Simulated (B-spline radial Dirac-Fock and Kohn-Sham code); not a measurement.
**Binding energies of At⁺ in different valence configurations**

Calculated with a radial atomic solver, using Dirac-Fock energy differences between relaxed states, corrected for Breit and QED terms. No correlation.

Reference: the tabulated ground configuration [Xe] 4f14 5d10 6s2 6p4, with 2p1/2 16794.3 eV, 3p3/2 3433.3 eV, 3d5/2 2799.5 eV, 4d3/2 548.6 eV, 5d3/2 57.83 eV, 6s 32.77 eV, Kα1 81512.2 eV, Kβ1 92303.2 eV, Lα1 11424.8 eV, Lβ2 13703.2 eV.

Shifts from the reference in eV.

| configuration | average energy | 2p1/2 | 3p3/2 | 3d5/2 | 4d3/2 | 5d3/2 | 6s | Kα1 | Kβ1 | Lα1 | Lβ2 |
| --- | --- | --- | --- | --- | --- | --- | --- | --- | --- | --- | --- |
| [Xe] 4f14 5d10 6s1 6p5 | +14.61 | +1.93 | +1.94 | +1.93 | +1.93 | +1.73 | +2.38 | -0.03 | -0.05 | -0.01 | 0.00 |
